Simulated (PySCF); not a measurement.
The PySCF input:
```python
from pyscf import gto, scf, solvent

mol = gto.M(
    atom='''
Si    0.562075   -0.189384   -0.690142
O     1.180600   -1.008418    0.572141
C    -0.987410    0.774664   -0.214630
C    -1.580636    0.725020    0.968122
H     0.270557   -1.271422   -1.621105
H     1.545949    0.768875   -1.208775
H     1.375069   -0.578976    1.400430
H    -1.424131    1.409612   -0.975774
H    -1.200185    0.105682    1.766227
H    -2.472831    1.286847    1.202909
''',
    basis='6-31g*',
    charge=0,
    spin=0,
    verbose=4,
)

mf = scf.RHF(mol)
mf = mf.PCM()
mf.with_solvent.method = 'IEF-PCM'
mf.with_solvent.eps = 7.4257
mf.with_solvent.r_probe = 0.5
mf.kernel()
```

Question: Give the Mulliken (on the basis functions themselves) charges in atom order at the level HF/6-31G*, IEF-PCM(tetrahydrofuran) in PySCF.

Answer: Si1 1.03, O2 -0.90, C3 -0.45, C4 -0.36, H5 -0.17, H6 -0.18, H7 0.48, H8 0.19, H9 0.18, H10 0.19

Question: Give the nuclear repulsion energy at the level HF/6-31G*, IEF-PCM(tetrahydrofuran).

Answer: 160.2494 Eh

Question: Predict the total energy from HF/6-31G*, IEF-PCM(tetrahydrofuran).

Answer: -443.0192 Eh
